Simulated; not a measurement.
The gradient vanishes at this geometry of Si2H2 (point group D∞h).

```xyz
4

Si     0.0000     0.0000    -0.9916
Si     0.0000     0.0000     0.9916
H      0.0000     0.0000    -2.4656
H      0.0000     0.0000     2.4656
```
Charge 0, spin multiplicity 1.

Question: Minimum or saddle, according to PBE-D3(BJ)/def2-TZVP, restricted as run?

Answer: Saddle of order 2, 598i, 598i cm⁻¹. Vibrational wavenumbers (cm⁻¹): 598i, 598i, 404, 404, 739, 2271 (the lowest ones). The lowest imaginary mode moves mainly H4, H3. Stepping along it and relaxing lowers the energy by 20.4 kcal/mol: the network is kept, and the end is a trans-bent chain H–Si–Si–H, SMILES [SiH]#[SiH] (that point against this one: Si–Si 2.11 against 1.98 Å; sorted bond angles differing by up to 55°), and the point group is then C2h (minimum). The finite-difference Hessian keeps the D3 coordination weights fixed. Another start of this set ends 20.0 kcal/mol lower than the final point (three-dimensional, 5 bonds (2 H with 2 neighbours, 2 Si with 3 neighbours); C2v).
